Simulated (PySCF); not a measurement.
AuCl, charge +1, doublet, at a GFN2-xTB geometry (such geometries of metal compounds can be far from the true shape) (the multiplicity is a formal guess) (core potentials on Au).

Here is a job for PySCF.
```python
from pyscf import gto, scf, dft

mol = gto.M(
    atom='''
Au   -0.000000   -0.000000   -0.394690
Cl    0.000000    0.000000    1.834149
''',
    basis='def2-svp',
    ecp={'Au': 'def2-svp'},
    charge=1,
    spin=1,
    verbose=3,
)

mf = dft.UKS(mol)
mf.xc = 'pbe0'
mf.kernel()
mf.analyze()
```

**Question.** What does this run give for the total energy, number of basis functions, nuclear repulsion energy, <S^2>, HOMO energy?

**Answer.** 
The total energy is -595.2526 Eh and the number of basis functions comes out as 50. The nuclear repulsion energy is 76.6876 Eh, the <S^2> is 0.754 and the HOMO energy is -15.59 eV.

These values belong to the state on which the SCF converged, which isn't shown to be the lowest.
